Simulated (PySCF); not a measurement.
PySCF was given this input:
```python
from pyscf import gto, scf, dft

mol = gto.M(
    atom='''
O    -1.016135   -0.435064    0.000080
C    -0.001727    0.412940   -0.007311
O     1.152871    0.114081    0.006617
H    -0.699045   -1.354439    0.018703
H    -0.384483    1.444668   -0.028412
''',
    basis='sto-3g',
    charge=0,
    spin=0,
    verbose=4,
    symmetry=True,
)

mf = dft.RKS(mol)
mf.xc = 'blyp'
mf.kernel()
mf.analyze()
```

Give the HOMO-LUMO gap at the level BLYP/STO-3G (PySCF).

5.31 eV

What is the computed number of basis functions (BLYP/STO-3G)?

17

What HOMO energy does BLYP/STO-3G give?

-2.69 eV

What nuclear repulsion energy does BLYP/STO-3G give?

70.7469 Eh

Predict the dipole moment from BLYP/STO-3G.

1.28 D
